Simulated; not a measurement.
All-electron atom: the lawrencium ion Lr0.5+ in [Rn] 5f14 7s1.5 7p1 (fractional occupations, a model configuration).

Calculated with a radial shooting solver on a logarithmic mesh with Libxc functionals: Dirac Kohn-Sham, PBE, spin-unpolarised, spherical densities, finite nucleus; open shells are shared between the two j in proportion to 2j + 1; Fermi nuclear charge, rms radius 5.95 fm (estimated from 0.836 A^(1/3) + 0.57 fm).

Energy parts (Ry):
| part | energy |
|---|---|
| total | -75452.6411 |
| kinetic | 99300.5067 |
| electron-nucleus | -201182.3895 |
| Hartree | 27617.6987 |
| exchange-correlation | -1188.4571 |

Orbitals (lengths in bohr, moments of r in powers of bohr; <r^-3> diverges for s and p1/2; r(90%) holds 90 % of the orbital's charge):
1s1/2: occ. 2; eigenvalue (Ry) -11264.18; r(90%) 0.0215; <r> 0.01143
2s1/2: occ. 2; eigenvalue (Ry) -2200.846; r(90%) 0.0753; <r> 0.04704
2p1/2: occ. 2; eigenvalue (Ry) -2134.879; r(90%) 0.0643; <r> 0.03733
2p3/2: occ. 4; eigenvalue (Ry) -1632.879; <r^-3> 53710; r(90%) 0.0801; <r> 0.04918
3s1/2: occ. 2; eigenvalue (Ry) -575.0195; r(90%) 0.183; <r> 0.1234
3p1/2: occ. 2; eigenvalue (Ry) -543.8231; r(90%) 0.175; <r> 0.1149
3p3/2: occ. 4; eigenvalue (Ry) -424.7996; <r^-3> 14020; r(90%) 0.204; <r> 0.1361
3d3/2: occ. 4; eigenvalue (Ry) -375.8143; <r^-3> 2523; r(90%) 0.181; <r> 0.1165
3d5/2: occ. 6; eigenvalue (Ry) -353.5058; <r^-3> 1801; r(90%) 0.189; <r> 0.1225
4s1/2: occ. 2; eigenvalue (Ry) -155.9679; r(90%) 0.381; <r> 0.2656
4p1/2: occ. 2; eigenvalue (Ry) -141.2182; r(90%) 0.380; <r> 0.2620
4p3/2: occ. 4; eigenvalue (Ry) -108.4827; <r^-3> 3936; r(90%) 0.435; <r> 0.3018
4d3/2: occ. 4; eigenvalue (Ry) -85.29052; <r^-3> 681.2; r(90%) 0.435; <r> 0.2947
4d5/2: occ. 6; eigenvalue (Ry) -79.58643; <r^-3> 470.8; r(90%) 0.451; <r> 0.3059
4f5/2: occ. 6; eigenvalue (Ry) -49.02864; <r^-3> 123.9; r(90%) 0.440; <r> 0.2873
4f7/2: occ. 8; eigenvalue (Ry) -47.41647; <r^-3> 114.0; r(90%) 0.447; <r> 0.2926
5s1/2: occ. 2; eigenvalue (Ry) -36.77441; r(90%) 0.755; <r> 0.5361
5p1/2: occ. 2; eigenvalue (Ry) -30.54484; r(90%) 0.781; <r> 0.5500
5p3/2: occ. 4; eigenvalue (Ry) -21.85350; <r^-3> 1037; r(90%) 0.899; <r> 0.6330
5d3/2: occ. 4; eigenvalue (Ry) -12.75359; <r^-3> 155.5; r(90%) 0.996; <r> 0.6869
5d5/2: occ. 6; eigenvalue (Ry) -11.48170; <r^-3> 105.1; r(90%) 1.04; <r> 0.7147
5f5/2: occ. 6; eigenvalue (Ry) -1.39249; <r^-3> 15.81; r(90%) 1.54; <r> 0.9747
5f7/2: occ. 8; eigenvalue (Ry) -1.19734; <r^-3> 14.01; r(90%) 1.61; <r> 1.009
6s1/2: occ. 2; eigenvalue (Ry) -5.59435; r(90%) 1.67; <r> 1.176
6p1/2: occ. 2; eigenvalue (Ry) -3.69198; r(90%) 1.88; <r> 1.301
6p3/2: occ. 4; eigenvalue (Ry) -2.33323; <r^-3> 147.6; r(90%) 2.30; <r> 1.581
7s1/2: occ. 1.5; eigenvalue (Ry) -0.68992; r(90%) 4.72; <r> 3.238
7p1/2: occ. 0.333333; eigenvalue (Ry) -0.38894; r(90%) 6.03; <r> 4.086
7p3/2: occ. 0.666667; eigenvalue (Ry) -0.28853; <r^-3> 11.42; r(90%) 7.24; <r> 4.922

The highest occupied level is 7p3/2 at -3.926 eV. Summed over all electrons, <r^2> = 89.63 bohr^2, which gives a Langevin (diamagnetic) susceptibility term of -71 x 10^-6 cm^3/mol.

The run behind this took 0.28 s on one thread (processor not recorded).
